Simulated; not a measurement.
Results of a calculation; reference values are marked as such.
Hs2+, configuration [Rn] 5f14 6d5 7s1 (the NIST ground configuration).

Code: a radial shooting solver on a logarithmic mesh with Libxc functionals. Model: scalar-relativistic Kohn-Sham, PBE, spin-polarised, spherical densities, finite nucleus; open shells are filled with parallel spins first (spin-orbit coupling, left out, can overturn this in heavy ions); Fermi nuclear charge, rms radius 5.97 fm (estimated from 0.836 A^(1/3) + 0.57 fm).

Energy parts (hartree):
total: -42524.2774
kinetic: 54614.1561
electron-nucleus: -111764.1482
Hartree: 15261.6851
exchange-correlation: -635.9704

Orbitals (lengths in bohr, moments of r in powers of bohr; <r^-3> diverges for s and p1/2):
orbital  occ.  eigenvalue (hartree)  <r^-3>
1s up       1             -6399.672       -
1s down     1             -6399.672       -
2s up       1             -1280.204       -
2s down     1             -1280.199       -
2p up       3             -986.6164   97440
2p down     3             -986.6113   97440
3s up       1             -339.8900       -
3s down     1             -339.8879       -
3p up       3             -261.0956   25240
3p down     3             -261.0935   25240
3d up       5             -209.4075    2337
3d down     5             -209.4036    2337
4s up       1             -95.34745       -
4s down     1             -95.34280       -
4p up       3             -69.80588    7201
4p down     3             -69.80163    7201
4d up       5             -50.11523   625.6
4d down     5             -50.11016   625.6
4f up       7             -31.27274   146.4
4f down     7             -31.26793   146.4
5s up       1             -24.14912       -
5s down     1             -24.13805       -
5p up       3             -15.75412    1990
5p down     3             -15.74451    1989
5d up       5              -8.72765   149.9
5d down     5              -8.71799   149.9
5f up       7              -2.29117   23.27
5f down     7              -2.26752   23.55
6s up       1              -4.56797       -
6s down     1              -4.51868       -
6p up       3              -2.47081   349.7
6p down     3              -2.37376   364.6
6d up       5              -0.89565   14.25
6d down     0              -0.75476   14.77
7s up       1              -0.91874       -
7s down     0              -0.78254       -
7p up       0              -0.53819   46.14

The highest occupied level is 6d up at -24.372 eV. The density falls to 0.001 e/bohr^3 at r = 3.95 bohr.

Timing: the calculation behind this took 0.38 s on one thread (processor not recorded).
